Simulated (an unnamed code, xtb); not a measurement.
# Two isomers of CH5Cl2GaO

We compare X, `C[OH+][GaH-]([Cl])[Cl]`, a singlet, with Y, `[CH3][Ga-]([OH2+])([Cl])[Cl]`, a singlet. Both are isolated molecules in the gas phase, relaxed with PBE0-D4/def2-SVP; the shapes shown needn't be the lowest conformers.

X (Å):

```tsv
atom	x (Å)	y (Å)	z (Å)
C	0.0470	-0.7965	-1.6505
Cl	1.4626	2.6854	0.2879
Cl	0.5622	-0.5313	1.7086
Ga	1.9400	0.5522	0.4227
O	0.9668	0.2625	-1.3897
H	-0.3371	-0.7022	-2.6760
H	0.6033	-1.7372	-1.5612
H	-0.7754	-0.7976	-0.9208
H	0.5586	1.1330	-1.5302
H	3.3963	0.0538	0.2375
```

Y (Å):

```xyz
10

C    -1.5720   -0.5284    0.2919
Cl    1.0704   -0.7792   -2.1569
Cl    0.2896    2.4208   -0.6451
Ga   -0.0045    0.2518   -0.5501
O     1.6605    0.0505    0.7355
H    -1.7929   -0.0134    1.2376
H    -1.4069   -1.5973    0.4886
H    -2.4408   -0.4251   -0.3743
H     2.3063   -0.3987    0.1650
H     1.9732    0.9675    0.8107
```

Question: Which of the two would you expect CCSD(T)/def2-SVP + ΔMP2/def2-TZVPP electronic energies to favour?

Answer: Structure Y; the calculation gives E(Y) − E(X) = −20.9 kcal/mol.

Level by level:

```csv
level,geometry,E(Y) − E(X) (kcal/mol),departure from the last row (kcal/mol),"job, with rough time for the two"
PBE0-D4/def2-SVP,PBE0-D4/def2-SVP,−18.5,+2.4,"optimisation, 67 s"
HF/def2-SVP,PBE0-D4/def2-SVP,−14.3,+6.6,part of the CCSD(T) run
MP2/def2-SVP,PBE0-D4/def2-SVP,−20.0,+0.9,part of the CCSD(T) run
CCSD(T)/def2-SVP,PBE0-D4/def2-SVP,−17.7,+3.2,single point
CCSD(T)/def2-SVP + ΔMP2/def2-TZVPP,PBE0-D4/def2-SVP,−20.9,,"single point, 58 s"
```

As drawn, Y has 1 C–Ga, 1 O–H in place of 1 C–O, 1 Ga–H.

None of the levels shown reverses the order. The largest departure from CCSD(T)/def2-SVP + ΔMP2/def2-TZVPP is that of HF/def2-SVP, 6.6 kcal/mol. Levels run at GFN2-xTB geometries aren't shown. The last row adds to CCSD(T) the change of the MP2 difference between the two basis sets, here −3.2 kcal/mol, a large step that makes the value less sure.

With thermal terms from frequencies at re-optimised GFN2-xTB minima (ideal gas, soft modes damped towards free rotors, one conformer each, 298.15 K, 1 atm): the zero-point term adds −0.3 kcal/mol; ΔH is −20.5 and ΔG −22.0 kcal/mol.

The correlated steps freeze 21 core orbitals; the filled d shell of Ga is correlated, in a basis made for valence electrons. Codes used: unnamed code, xtb 6.7.1; the last row on 2 threads of Arm Neoverse V1 on a shared host.
